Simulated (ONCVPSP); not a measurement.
## francium (Fr): ONCV pseudisation with PBE, scalar-relativistic reference atom.

* Element: Fr
* Generator: ONCVPSP 4.0.1
* Type: optimised norm-conserving Vanderbilt (ONCV)
* Functional: PBE
* Relativity: scalar-relativistic
* Frozen core: [Xe] 4f14 5d10
* Valence charge: 9
* Reference configuration: 6s2 6p6 6d0.5 7s0.5
* Partial waves: 6s+7s: rc 2.90 bohr, ncon 5, nbas 9, qcut 4.6 1/bohr, 2 projectors; 6p: rc 2.10 bohr, ncon 4, nbas 8, qcut 4.2 1/bohr, 2 projectors, debl 3.8 Ha; 6d: rc 4.00 bohr, ncon 4, nbas 7, qcut 2.2 1/bohr, 2 projectors, debl 2.3 Ha
* Local potential: polynomial inside 1.35 bohr (lpopt 5, dvloc0 0 Ha)
* Core correction: none

All-electron outer shells of the reference configuration (PBE, scalar-relativistic, ld1.x):

```csv
shell,level (eV),outermost node (bohr),outermost maximum (bohr)
5d,-57.97,0.47,0.90
6s,-28.79,0.88,1.58
6p,-12.54,1.01,1.93
7s,-2.37,2.12,4.52
6d,-0.44,1.29,4.36
```

Question: Does the generator finish with these settings?

Answer: Yes, a potential is produced and its reference levels are reproduced.

Question: Estimate the cutoffs (Ha) at which the residual kinetic energy of the hardest occupied pseudo-wave falls to 1 and 0.1 mHa per electron.

Answer: 8.8 Ha and 34 Ha. The cutoffs count occupied waves only; projector 2 of the p channel, the hardest unoccupied one, needs 29 Ha at the loose tolerance.

Question: Does the potential have ghost states?

Answer: Ghosts flagged at negative energy: s at -125.9 eV; GHOST(+) flagged for p at 52.7 eV, d at 118.2 eV. A true bound ghost makes a file unfit for plane-wave use.

Question: Which valence shell sets the plane-wave cutoff?

Answer: 6p: 9 Ha for 1 mHa per electron, against 7 Ha for 6s.

Question: Tests: 6s2 6p6 6d0 7s1; 6s2 6p6 6d0 7s0; 6s2 6p6 6d0 7s0.5; 6s2 6p6 6d1 7s0. Which has the largest error in its energy relative to the reference configuration, and how large is it?

Answer: 6s2 6p6 6d0 7s0, with +1.5 meV (all-electron minus pseudo) on +3.07 eV.

The ONCVPSP run behind this took 7.7 s (wall time) on one thread (processor not recorded).
